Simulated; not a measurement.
Values are calculated unless marked as measured or tabulated.
Hs2+, 106 electrons, occupied as [Hg] 5f14 6p5.75 6d5 7s1.25 (fractional occupations, a model configuration). Code: a radial shooting solver on a logarithmic mesh with Libxc functionals. Model: Dirac Kohn-Sham, LDA (Slater exchange, Perdew-Wang correlation), spin-unpolarised, spherical densities, finite nucleus; open shells are shared between the two j in proportion to 2j + 1; Fermi nuclear charge, rms radius 5.97 fm (estimated from 0.836 A^(1/3) + 0.57 fm).

X-ray form factor f0, the Fourier transform of the density (f0(0) = 106):

sin(theta)/lambda (1/angstrom)  f0 (electrons)
0.05                                   104.875
0.1                                    101.793
0.15                                    97.439
0.2                                     92.521
0.25                                    87.528
0.3                                     82.711
0.4                                     73.921
0.5                                     66.335
0.6                                     59.899
0.8                                     49.929
1                                       42.789
1.25                                    36.304
1.5                                     31.306
2                                       23.474

Time and hardware: the calculation behind this took 0.28 s of wall time on one thread (processor not recorded).
